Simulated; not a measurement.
Program: an electronic-structure code. Geometries: PBE0-D4/def2-TZVP. ΔE: electronic, gas phase. CCSD(T)/CBS adds triple-zeta CCSD(T) − MP2 to the extrapolated MP2 energy (def2 sets, frozen cores). DFT in def2-TZVPP. For Ga outer-core shells are correlated without core-valence functions, which leaves a few kJ/mol of doubt a bond. Scalar relativity is left out up to krypton. Each species was taken in one conformer, which may not be the lowest.

Consider the ligand exchange at a Ga–O bond: `CC[O][GaH][F]` + `CC(C)N` → `CC(C)[NH][GaH][F]` + `CCO`.

`CC[O][GaH][F]`:

Cartesian coordinates in Å:
```
C -1.043 -0.233 -0.959
C -0.814 -0.034 0.523
O 0.216 0.903 0.778
Ga 1.932 0.518 0.622
F 2.242 -1.167 0.226
H -1.891 -0.902 -1.131
H -0.163 -0.683 -1.428
H -1.252 0.721 -1.446
H -0.595 -0.998 0.997
H -1.720 0.362 0.993
H 3.088 1.512 0.825
```

`CC(C)N`:

Z-matrix (Å, degrees):
```
C
C 1 1.517
H 1 1.094 2 111.2
H 1 1.093 2 110.1 3 119.6
H 1 1.092 2 111.0 3 -119.9
C 2 1.517 1 111.4 3 179.9
N 2 1.458 1 108.8 3 -60.1
H 2 1.104 1 107.8 3 61.7
H 6 1.094 2 111.2 1 -179.8
H 6 1.092 2 111.0 1 -59.9
H 6 1.093 2 110.1 1 60.5
H 7 1.013 2 110.6 1 60.0
H 7 1.013 2 110.6 1 178.4
```

`CC(C)[NH][GaH][F]`:

Z-matrix (Å, degrees):
```
C
C 1 1.522
H 1 1.093 2 110.3
H 1 1.093 2 110.9 3 -119.6
H 1 1.093 2 111.1 3 120.5
C 2 1.516 1 111.0 3 -60.1
N 2 1.449 1 111.0 3 63.4
H 2 1.101 1 107.7 3 -177.5
H 6 1.093 2 111.5 1 -177.8
H 6 1.091 2 110.6 1 -57.9
H 6 1.095 2 110.7 1 61.5
Ga 7 1.803 2 131.2 1 -122.2
H 7 1.010 2 113.2 1 54.7
F 12 1.764 7 109.6 2 177.7
H 12 1.542 7 132.8 2 -2.9
```

`CCO`:

Cartesian coordinates in Å:
```
C -0.492 -0.525 0.563
C 0.223 0.066 -0.633
O 0.502 1.443 -0.480
H -0.735 -1.576 0.389
H -1.418 0.017 0.764
H 0.134 -0.475 1.460
H -0.406 -0.007 -1.524
H 1.143 -0.498 -0.841
H 1.047 1.554 0.303
```

```
             level  ΔE (kJ/mol)  difference from CCSD(T)/CBS
            PBE-D4         14.5                          1.9
         r2SCAN-D4         17.8                          5.2
           ωB97X-V         18.2                          5.6
           ωB97M-V         16.7                          4.1
            B2PLYP         19.7                          7.1
            r2SCAN         18.4                          5.8
     HF/def2-TZVPP         25.2                         12.6
    MP2/def2-TZVPP         15.5                          2.9
SCS-MP2/def2-TZVPP         18.0                          5.4
    CCSD/CBS(def2)         13.2                          0.6
       CCSD(T)/CBS         12.6                            0
```

Largest T1 diagnostic among the species: 0.014.

In def2-TZVPP, CCSD(T) changes the Hartree–Fock value by −9.0 kJ/mol (the triples alone add −0.5 kJ/mol) and MP2 changes it by −9.7 kJ/mol.

CCSD(T)/CBS has its own doubt, a few kJ/mol and more with outer-core shells, so smaller differences from it don't rank the levels.

Wall-clock times of runs on species here (9 to 15 atoms): PBE-D4/def2-TZVPP single point (4 runs), 2.1 to 8.5 s each on 2 to 4 threads, plus one NVIDIA H100 GPU for one of the runs; r2SCAN-D4/def2-TZVPP single point (4 runs), 3.2 to 11 s each on 2 to 4 threads, plus one NVIDIA H100 GPU for one of the runs; B97M-V/def2-TZVPP single point (3 runs), 5.5 to 12 s each on 2 to 4 threads; wB97M-V/def2-TZVPP single point (4 runs), 7 to 14 s each on 2 to 4 threads, plus one NVIDIA H100 GPU for one of the runs; PBE0-D4/def2-TZVP relaxation (4 runs), 14 s to 2 min each on 2 to 4 threads, plus one NVIDIA H100 GPU for one of the runs; PBE0-D4/def2-TZVP vibrational analysis (3 runs), 63 s to 3.2 min each on 2 to 4 threads. They ran on AMD EPYC 7R13 or Arm Neoverse V2 (where recorded). Some hosts and some GPUs were shared, and the program was a development build.
